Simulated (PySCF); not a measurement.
## Pa⁷⁴⁺: ionisation energy

Pa⁷⁴⁺ [Ne] 3s2 3p5 (2P) → Pa⁷⁵⁺ [Ne] 3s2 3p4 (3P), as a difference of total energies. Calculation: PySCF 2.14, in an even-tempered Gaussian basis (17 s from 25 bohr⁻², ratio 2.5; 13 p from 32 bohr⁻², ratio 2.5; 4 d from 130 bohr⁻², ratio 2.7; 4 f from 190 bohr⁻², ratio 2.7); scalar relativity by spin-free X2C-1e. Correlated levels: outer shells: 1s2 frozen; virtual orbitals above 40 to 60 times the deepest correlated orbital energy dropped. The calculations carry no spin-orbit coupling.

```
                method  ionisation energy (eV)
                   UHF                  9908.6
    MP2 (outer shells)                  9909.9
SCS-MP2 (outer shells)                  9909.9
   CCSD (outer shells)                  9909.9
CCSD(T) (outer shells)                  9909.9
```

Spin-orbit coupling is strong in these open shells (close to jj coupling). The scalar numbers leave it out and a first-order estimate fails, so it can dominate the gap to the real levels.

Breit and QED terms and the two-electron picture change are absent.

For comparison: 9620 ± 90 eV (theoretical estimate listed by NIST; NIST Atomic Spectra Database, ionization energies).
